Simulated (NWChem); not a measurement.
|  | SMILES | formula | geometry optimised at |
|---|---|---|---|
| A | [O]=[Mo](=[O])([OH])[OH] | MoH2O4 | PBE0/def2-SVP |
| B | O=S(=O)(O)O | H2SO4 | PBE0/def2-SVP |
| C | [O]=[Cr]([OH])([OH])=[O] | CrH2O4 | PBE0/def2-SVP |
| D | [F][Ca][OH] | CaHOF | PBE0/def2-SVP |

Rank by lowest singlet excitation energy, lowest first, as NWChem gives it at PBE/def2-SVPD, TDA; def2 core potentials past Kr. Flexible species stand in one conformer each, which need not be the lowest.

C (3.60 eV), D (4.00 eV), A (4.75 eV), B (6.77 eV)
